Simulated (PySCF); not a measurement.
The same groups moved round the core (furan fluoro+boryl). Isolated molecules, 0 K electronic values unless said otherwise. One relaxed conformer stands for each flexible species; it need not be the lowest. Strings in code marks are SMILES. All members: neutral, multiplicity 1. Level: M06-2X/def2-TZVP // B3LYP-D3(BJ)/def2-SVP (PySCF). Delta-SCF ions had no search for a lower state.  The removal energy is E(N − 1 electrons) − E(N electrons) at the parent's geometry; ε(HOMO) is measured against the vacuum level.

```
species                               −ε(HOMO) (eV)  vertical ionisation energy (Delta-SCF) (eV)
------------------------------------  -------------  -------------------------------------------
`Bc1coc(F)c1` (H–B–C–C torsion 0°)             8.18                                         9.26
`Bc1ccoc1F` (H–B–C–C torsion 180°)             8.21                                     withheld
`Bc1ccc(F)o1` (H–B–C–O torsion 180°)           8.26                                         9.32
`Bc1cocc1F` (H–B–C–C torsion 180°)             8.30                                         9.37
`Bc1cc(F)co1` (H–B–C–O torsion 0°)             8.36                                         9.41
`Bc1occc1F` (H–B–C–O torsion 180°)             8.44                                         9.47
```

Task: Fit vertical ionisation energy (Delta-SCF) = a + b·x to the 5 complete rows by least squares, with x = −ε(HOMO) in eV. Give a, b and the rms residual, and predict the withheld value.

Result: Means of the 5 rows: x̄ = 8.308, ȳ = 9.366 eV. Σ(x − x̄)² = 0.03888 and Σ(x − x̄)(y − ȳ) = 0.03176, so b = 0.817 and a = ȳ − b·x̄ = 2.578 eV. The rms residual is 0.006 eV. At x = 8.21 the line gives 9.29 eV. The run for `Bc1ccoc1F` (H–B–C–C torsion 180°) gave 9.29 eV, so the line is off by 0.00 eV, within twice the rms residual.

Codes: PySCF.
